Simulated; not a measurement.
Values are calculated unless marked as measured or tabulated.
The uranium ion U2+, configuration [Rn] 5f4. Code: a radial shooting solver on a logarithmic mesh with Libxc functionals. Model: scalar-relativistic Kohn-Sham, r2SCAN, spin-polarised, spherical densities, finite nucleus; open shells are filled with parallel spins first (spin-orbit coupling, left out, can overturn this in heavy ions); meta-GGA in the generalised Kohn-Sham scheme; Fermi nuclear charge, rms radius 5.8571 fm.

Normalised radial functions P(r) = r R(r), r in bohr:

| r | 5d down | 5f down |
|---|---|---|
| 0.0005454 | 0.0000 | 0.0000 |
| 0.0007332 | 0.0000 | 0.0000 |
| 0.0009858 | 0.0000 | 0.0000 |
| 0.001325 | 0.0001 | 0.0000 |
| 0.001768 | 0.0001 | 0.0000 |
| 0.002377 | 0.0003 | 0.0000 |
| 0.003195 | 0.0006 | 0.0000 |
| 0.004296 | 0.0012 | 0.0000 |
| 0.005776 | 0.0026 | 0.0000 |
| 0.007765 | 0.0056 | 0.0000 |
| 0.01044 | 0.0119 | 0.0001 |
| 0.01392 | 0.0243 | 0.0004 |
| 0.01872 | 0.0489 | 0.0010 |
| 0.02517 | 0.0940 | 0.0028 |
| 0.03384 | 0.1694 | 0.0074 |
| 0.0455 | 0.2794 | 0.0187 |
| 0.06117 | 0.4051 | 0.0438 |
| 0.08224 | 0.4827 | 0.0937 |
| 0.1097 | 0.4069 | 0.1754 |
| 0.1475 | 0.0874 | 0.2879 |
| 0.1983 | -0.3920 | 0.3879 |
| 0.2666 | -0.6883 | 0.3931 |
| 0.3584 | -0.4250 | 0.2219 |
| 0.4819 | 0.3503 | -0.1236 |
| 0.6479 | 1.0760 | -0.5201 |
| 0.8641 | 1.2174 | -0.7820 |
| 1.162 | 0.8342 | -0.8338 |
| 1.562 | 0.3699 | -0.7135 |
| 2.1 | 0.1052 | -0.5172 |
| 2.823 | 0.0178 | -0.3157 |
| 3.796 | 0.0015 | -0.1615 |
| 5.103 | 0.0000 | -0.0675 |

5d down: eigenvalue -107.94 eV, 2 radial nodes at r = 0.156, 0.427 bohr, <r> = 0.885 bohr, 90 % of the charge inside 1.29 bohr. 5f down (empty): eigenvalue -11.044 eV, 1 radial node at r = 0.439 bohr, <r> = 1.56 bohr, 90 % of the charge inside 2.59 bohr.

The calculation behind this needed 0.3 s of wall time on one thread (processor not recorded).
